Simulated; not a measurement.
All-electron atom: Nd V in [Xe] 4f2 (the NIST ground configuration).

Calculated with a radial shooting solver on a logarithmic mesh with Libxc functionals: Dirac Kohn-Sham, LDA (Slater exchange, Perdew-Wang correlation), spin-unpolarised, spherical densities, finite nucleus; open shells fill j = l - 1/2 first; Fermi nuclear charge, rms radius 4.9123 fm.

Energy parts (hartree):
part                       energy
total                  -9619.5347
kinetic                10371.0665
electron-nucleus      -23406.2376
Hartree                 3629.9640
exchange-correlation    -214.3277

Orbitals (lengths in bohr, moments of r in powers of bohr):
orbital	occ.	eigenvalue (hartree)	<r>	<r^4>	<1/r>	small-component weight
1s1/2	2	-1593.617	0.02365	1.531e-06	65.99	4.95e-02
2s1/2	2	-259.2938	0.1006	0.0002487	15.62	1.08e-02
2p1/2	2	-245.5217	0.08426	0.0001554	15.61	1.09e-02
2p3/2	4	-226.4378	0.09067	0.0001970	14.03	1.02e-02
3s1/2	2	-57.79587	0.2663	0.009981	5.655	3.34e-03
3p1/2	2	-51.89881	0.2559	0.009201	5.573	3.29e-03
3p3/2	4	-48.09256	0.2684	0.01100	5.176	3.10e-03
3d3/2	4	-37.77605	0.2396	0.008243	5.048	2.98e-03
3d5/2	6	-36.95291	0.2435	0.008713	4.948	2.92e-03
4s1/2	2	-13.00117	0.6052	0.2484	2.365	1.06e-03
4p1/2	2	-10.76931	0.6205	0.2865	2.263	9.89e-04
4p3/2	4	-9.92691	0.6483	0.3408	2.130	9.23e-04
4d3/2	4	-6.24237	0.6925	0.4984	1.919	7.75e-04
4d5/2	6	-6.09150	0.7022	0.5264	1.886	7.58e-04
4f5/2	2	-1.84961	0.8960	2.238	1.417	4.52e-04
4f7/2	0	-1.83059	0.9031	2.310	1.406	4.47e-04
5s1/2	2	-3.05637	1.397	6.855	0.9586	2.55e-04
5p1/2	2	-2.40288	1.531	10.18	0.8653	2.13e-04
5p3/2	4	-2.26207	1.599	12.07	0.8211	1.97e-04

The highest occupied level is 4f5/2 at -50.331 eV. The density falls to 0.001 e/bohr^3 at r = 3.23 bohr. Summed over all electrons, <r^2> = 33.82 bohr^2, which gives a Langevin (diamagnetic) susceptibility term of -26.8 x 10^-6 cm^3/mol. The electron density at the nucleus is 4.518e+05 e/bohr^3.

Run time: the calculation behind this needed 0.12 s of wall time on one thread of Arm Neoverse V2. The host was shared with other jobs.
